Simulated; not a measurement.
BF, charge -1, doublet, geometry from GFN2-xTB, with a B–F bond much longer than a normal one, so the energy is not that of the equilibrium structure (the spin is typed, not shown lowest) (a gas-phase anion, which may not be bound at this level).

The program was given this input:
Input:
```yaml
crystal:
  periodic: [false, false, false]
  atoms:
    - {symbol: B, position_ang: [-0.00000000, -0.00000000, -1.05967647]}
    - {symbol: F, position_ang: [0.00000000, 0.00000000, 0.58870915]}
basis:
  gaussian:
    orbitals: 6-31G
hamiltonian:
  xc: hf
total_charge: -1
correlation: {active_space: {window: {electrons: 5, orbitals: 7}}}
magnetization: {spin_polarized: false, initial_magnetization: 1}
```

**Question.** Estimate the total energy that CASSCF(5,7)/6-31G returns for this input.

**Answer.** -124.0308 Eh

A gas-phase anion may not be bound at this level; its values then depend on the basis.
